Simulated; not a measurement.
All-electron atom: Ru in [Kr] 4d7 5s1 (the NIST ground configuration).

Calculated with a radial shooting solver on a logarithmic mesh with Libxc functionals: Dirac Kohn-Sham, PBEsol, spin-unpolarised, spherical densities, finite nucleus; open shells fill j = l - 1/2 first; Fermi nuclear charge, rms radius 4.4809 fm.

Energy parts (hartree):
part                        energy
total                  -4529.15934
kinetic                 4712.60458
electron-nucleus      -10959.27916
Hartree                 1848.81163
exchange-correlation    -131.29638

Orbitals (lengths in bohr, moments of r in powers of bohr; <r^-3> diverges for s and p1/2):
\begin{tabular}{lrrrrr}
orbital & occ. & eigenvalue (hartree) & <r^-3> & <r^4> & <r> \\ \hline
1s1/2 & 2 & -805.2538 & - & 5.918e-06 & 0.03345 \\
2s1/2 & 2 & -115.7580 & - & 0.001076 & 0.1454 \\
2p1/2 & 2 & -106.9824 & - & 0.0007087 & 0.1236 \\
2p3/2 & 4 & -102.1756 & 2800 & 0.0008024 & 0.1284 \\
3s1/2 & 2 & -20.37338 & - & 0.05330 & 0.4027 \\
3p1/2 & 2 & -16.96879 & - & 0.05411 & 0.3959 \\
3p3/2 & 4 & -16.15302 & 482.0 & 0.05990 & 0.4065 \\
3d3/2 & 4 & -10.12056 & 72.02 & 0.05860 & 0.3822 \\
3d5/2 & 6 & -9.96156 & 68.33 & 0.06054 & 0.3857 \\
4s1/2 & 2 & -2.80013 & - & 2.105 & 1.019 \\
4p1/2 & 2 & -1.78673 & - & 3.173 & 1.108 \\
4p3/2 & 4 & -1.66197 & 73.69 & 3.565 & 1.139 \\
4d3/2 & 4 & -0.19725 & 5.544 & 30.19 & 1.689 \\
4d5/2 & 3 & -0.18544 & 5.168 & 32.85 & 1.718 \\
5s1/2 & 1 & -0.15650 & - & 294.0 & 3.361 \\
5p1/2 & 0 & -0.03443 & - & 2026 & 5.120 \\
5p3/2 & 0 & -0.03048 & 2.291 & 2429 & 5.347 \\
\end{tabular}

The highest occupied level is 5s1/2 at -4.258 eV. The density falls to 0.001 e/bohr^3 at r = 4.50 bohr. For comparison, the ionisation energy in NIST's Atomic Spectra Database is 7.361 eV (measured). In exact Kohn-Sham theory the highest level is minus the ionisation energy, but local and semilocal functionals leave it too shallow, through self-interaction and a potential that decays too fast; potentials with the right tail come closer. The electron density at the nucleus is 1.099e+05 e/bohr^3.

Beside tabulated values, note that spin-unpolarised runs miss the spin-polarisation part of the exchange energy of open shells.

Timing: the run behind this took 0.16 s (wall time) on one thread of Intel Xeon Platinum 8488C. The host was shared with other jobs.
